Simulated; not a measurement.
Reactions of CH6InNS (`[CH3][In]([NH2])[SH]`).

Program: an electronic-structure code. Geometries: PBE0-D4/def2-TZVP. ΔE: electronic, gas phase. CCSD(T)/CBS is the MP2 limit (def2-TZVPP, def2-QZVPP) plus CCSD(T) − MP2 in def2-TZVPP, frozen cores. This one scheme is used for every species. Functionals use def2-TZVPP. def2 core potentials past Kr. For Ga, Ge, In outer-core shells are correlated without core-valence functions, which leaves a few kJ/mol of doubt a bond. Scalar relativity is left out up to krypton. Each species was taken in one conformer, which may not be the lowest.

| reaction | B2PLYP (eV) | PBE0-D4 (eV) | PBE-D4 (eV) | CCSD(T)/CBS(def2) (eV) |
| --- | --- | --- | --- | --- |
| `[CH3][In]([NH2])[SH]` + `CC(O)CO` → `[CH3][In]([CH3])[SH]` + `NC(O)CO` | 0.41 | 0.35 | 0.34 | 0.44 |
| `[CH3][In]([NH2])[SH]` + `OC(=S)S` → `[NH2][In]([SH])[SH]` + `CC(O)=S` | -1.14 | -1.15 | -1.05 | -1.17 |
| `[CH3][In]([NH2])[SH]` + `COB(F)Cl` → `C[O][In]([CH3])[NH2]` + `FB(S)Cl` | 1.44 | 1.46 | 1.34 | 1.42 |
| `[CH3][In]([NH2])[SH]` + H–F → `[CH3][In]([F])[SH]` + NH₃ | -0.73 | -0.67 | -0.72 | -0.61 |
| `[CH3][In]([NH2])[SH]` + `CC[NH][GaH2]` → `C[CH2][In]([NH2])[SH]` + `C[NH][GaH2]` | 0.24 | 0.23 | 0.21 | 0.22 |
| `[CH3][In]([NH2])[SH]` + CH₃OH → `C[O][In]([CH3])[NH2]` + H₂S | 0.66 | 0.76 | 0.68 | 0.65 |
| `[CH3][In]([NH2])[SH]` + silanol → `[CH3][In]([NH2])[O][SiH3]` + H₂S | 0.35 | 0.44 | 0.41 | 0.32 |
| `[CH3][In]([NH2])[SH]` + CH₃OH → `C[O][In]([NH2])[SH]` + CH₄ | -0.46 | -0.38 | -0.44 | -0.44 |
| `[CH3][In]([NH2])[SH]` + silanol → `[CH3][In]([SH])[SiH2]O` + NH₃ | -0.10 | -0.28 | -0.31 | -0.10 |
| `[CH3][In]([NH2])[SH]` + `C[CH2][GeH3]` → `[CH3][In]([NH2])[GeH3]` + `CCS` | 0.70 | 0.65 | 0.61 | 0.73 |

Largest T1 diagnostic: 0.017, for `OC(=S)S`.

Wall times of runs on species here (2 to 13 atoms): PBE-D4/def2-TZVPP single point (26 runs), 0.2 to 7.5 s each on 2 to 4 threads, plus one NVIDIA H100 GPU for 5 of the runs; PBE0-D4/def2-TZVP vibrational analysis (24 runs), 1.2 s to 6.7 min each on 2 to 4 threads, plus one NVIDIA H100 GPU for 3 of the runs. They ran on various AMD EPYC, Arm Neoverse and Intel Xeon processors (where recorded). Some hosts and some GPUs were shared, and the program was a development build.
